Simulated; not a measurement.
Reactions of CH$_{5}$BO, SMILES `BOC`.

Isolated molecules relaxed with PBE0-D4/def2-TZVP; ΔE leaves out vibrations. CCSD(T)/CBS adds triple-zeta CCSD(T) − MP2 to the extrapolated MP2 energy (def2 sets, frozen cores). This one scheme is used for every species, atoms too. Functionals use def2-TZVPP. Open shells (•) are unrestricted, without spin–orbit coupling. For Ge outer-core shells are correlated without core-valence functions, so the limit isn't a true one: a few kJ/mol of doubt a bond, and 10 to 20 or more in all where bonds break to atoms. Scalar relativity is left out up to krypton. One conformer a species, not always the lowest. Close contacts that the SMILES don't draw, and that count in the energies: O···B 1.68 Å in `BCO`.

```
                                                                 reaction  CCSD(T)/CBS(def2) (eV)
                            `BOC` + `O[SiH2]C=S` → `CC(=S)[SiH2]O` + `BO`                   -0.76
                                               `BOC` → `[BH2]`• + `C[O]`•                       ?
                             `BOC` + `C=C[SiH2]N` → `BN[SiH2]C=C` + CH₃OH                    0.08
                                                   `BOC` → `[BH]OC`• + H•                       ?
                              `BOC` + `F[SiH2]Cl` → `B[SiH](F)Cl` + CH₃OH                    1.81
                                                            `BOC` → `BCO`                    1.55
`BOC` + `[SiH3][CH2][AlH][S][SiH3]` → `COB[SiH3]` + `[CH3][AlH][S][SiH3]`                       ?
                          `BOC` + `C[NH][GeH3]` → `B[N](C)[GeH3]` + CH₃OH                   -0.08
                                         `BOC` → `[CH2]` (triplet) + `BO`                    4.00
```

Question: Fill in the missing values. (Estimate.)

Answer: The calculation gave: `BOC` → `[BH2]`• + `C[O]`•: +6.44 eV; `BOC` → `[BH]OC`• + H•: +4.84 eV; `BOC` + `[SiH3][CH2][AlH][S][SiH3]` → `COB[SiH3]` + `[CH3][AlH][S][SiH3]`: +0.33 eV.

Largest T1 diagnostic: 0.019, for `C[O]`•.

Wall-clock times of runs on species here (3 to 14 atoms): PBE0-D4/def2-TZVPP single point (19 runs), 0.5 to 7.5 s each on 2 to 4 threads; PBE0-D4/def2-TZVP vibrational analysis (18 runs), 1.7 s to 5.4 min each on 2 to 4 threads, plus one NVIDIA H100 GPU for one of the runs. They ran on various AMD EPYC, Arm Neoverse and Intel Xeon processors (where recorded). Some hosts and some GPUs were shared, and the program was a development build.
